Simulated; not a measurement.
The numbers below are computed, except where a source is named.
All-electron atom: the titanium ion Ti4+ in [Ar]. Code: a radial shooting solver on a logarithmic mesh with Libxc functionals. Model: non-relativistic Kohn-Sham, BLYP, spin-polarised, spherical densities, point nucleus.

Normalised radial functions P(r) = r R(r), r in bohr:

```
   r/bohr * 2p, o 3s, + 3p (the largest magnitude, 1.8, reaches the edge; | marks zero, & curves that meet)
 0.006531                             & o
 0.008237                             & o
  0.01039                             &  o
   0.0131                             +* o
  0.01652                             +*  o
  0.02083                             |+* o
  0.02628                             |+ * o
  0.03314                             |+  *o
  0.04179                             | +  &
   0.0527                             |  +o   *
  0.06646                             |  o+      *
  0.08382                             |o   +        *
   0.1057                           o |      +          *
   0.1333                        o    |       +             *
   0.1681                      o      |       +                *
    0.212                    o        |       +                  *
   0.2674                     o       |     +                   *
   0.3399                         o   | +                   *
   0.4286                         +   | o              *
   0.5406                    +        |        o *
   0.6817               +             |     *        o
   0.8597             +               | *              o
    1.084              +              |*             o
    1.367                  +          *          o
    1.724                      +      *     o
    2.175                          +  * o
    2.743                            +*o
    3.459                             &
```

2p: eigenvalue -499.26 eV, 0 radial nodes, <r> = 0.291 bohr, 90 % of the charge inside 0.478 bohr. 3s: eigenvalue -112.82 eV, 2 radial nodes at r = 0.0925, 0.403 bohr, <r> = 0.981 bohr, 90 % of the charge inside 1.46 bohr. 3p: eigenvalue -89.178 eV, 1 radial node at r = 0.369 bohr, <r> = 1.03 bohr, 90 % of the charge inside 1.56 bohr.

The run behind this took 0.09 s on one thread of AMD EPYC 7R43. The host was shared with other jobs.
